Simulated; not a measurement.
These are PBE-D3(BJ)/def2-TZVP // r2SCAN-D4/def2-SVP run with values and carry that method's errors. All species are isolated molecules in the gas phase. One relaxed conformer stands for a flexible species; it need not be the lowest.  In the def2 sets, heavy atoms carry core potentials.

Reference species: CpTi(C7H7) (troticene) (neutral, multiplicity 1).

```
Quantity                                                        Value
------------------------------------------------------------  -------
mean distance from the central atom to its bonded neighbours  2.249 Å
HOMO–LUMO gap                                                 1.68 eV
vertical ionisation energy (Delta-SCF)                        6.80 eV
charge on the central atom (Mulliken)                          0.52 e
```

After one change: the mean distance from the central atom to its bonded neighbours goes up by 0.320 Å; the HOMO–LUMO gap increases by 1.88 eV; the vertical ionisation energy (Delta-SCF) goes up by 0.41 eV; the charge on the central atom (Mulliken) rises by 0.32 e.

**Question.** Which change was made? The new species is one of these.
A. CpSc(cot)
B. CpY(cot)
C. CpCr(C7H7)
D. CpCo(C4H4)

**Answer.** B, CpY(cot)
